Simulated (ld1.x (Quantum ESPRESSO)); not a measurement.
Results of a calculation; reference values are marked as such.
## Hardness and transferability of assorted potentials

Generated with ld1.x 7.5 (TM, RRKJ, ultrasoft, PAW), atompaw 4.2 or ONCVPSP 4.0.1. The cutoff is in Ry: for ld1.x and atompaw files where the sum of valence levels is converged to 10 mRy in a Bessel basis, for ONCV files where the hardest occupied wave has 1 mHa per electron of residual kinetic energy. The error is the largest all-electron minus pseudo excitation energy over each file’s own four to seven test configurations (ionisations up to +4, promotions, holes and added fractions of an electron), all of which were solved. The labels leave out finer settings (local radius, basis sizes, second energies), which also bear on the numbers. Spin-polarised tests are not counted. The rows are a selection from randomly drawn settings: files with unsolved tests, undetermined cutoffs or missed reference levels are left out.

A true bound ghost makes a file unfit for plane-wave use even where its test errors are small: the radial tests pick states by their node count and pass the ghost by.

| element | potential | cutoff (Ry) | largest error (meV) | bound ghosts |
| --- | --- | --- | --- | --- |
| Si | PAW, PBE, scalar-relativistic, rc 2.10/1.90 (sp), local smoothed, core correction yes, reference 3s2 3p2 | 6 | -56 | none |
| Cl | TM, LDA (PZ), non-relativistic, rc 1.45/1.30 (sp), local p, core correction yes, reference 3s2 3p5 | 50 | +225 | none |
| Ni | TM, PBE, scalar-relativistic, rc 2.25/2.10/1.50 (spd), local s, core correction no, reference 3d8 4s2 4p0 | 120 | -325 | none |
| Mo | TM, LDA (PZ), fully relativistic, rc 2.35/1.35/2.40/2.35 (spdf), local s, core correction no, reference 4p6 4d5 5s0.5 5p0 | 60 | -623 | none |
| I | TM, PBEsol, fully relativistic, rc 1.55/1.60 (sp), local smoothed, core correction yes, reference 5s2 5p5 | 50 | +162 | s, d |
| Dy | TM, PBE, fully relativistic, rc 2.50/3.90/2.20 (spd), local s, core correction yes, reference 5d1 6s1.5 6p0.5 | 18 | -49 | none |
| Hf | TM, LDA (PZ), scalar-relativistic, rc 2.00/2.10/2.25 (spd), local smoothed, core correction yes, reference 5s2 5p6 5d2 6s0 6p0 | 30 | +743 | none |

(1) Fill in the row for Ra: TM semilocal, PBE, scalar-relativistic, rc 3.85/4.20/3.90 (spd), local d, core correction yes, reference 6d0 7s1.75 7p0.25.

## Answers

(1) cutoff 6 Ry, largest error -16 meV, bound ghosts: none.

Timing: 8 timed runs behind this took 1.2 to 4 s of wall time each (median 2.6 s), on one thread (processor not recorded).
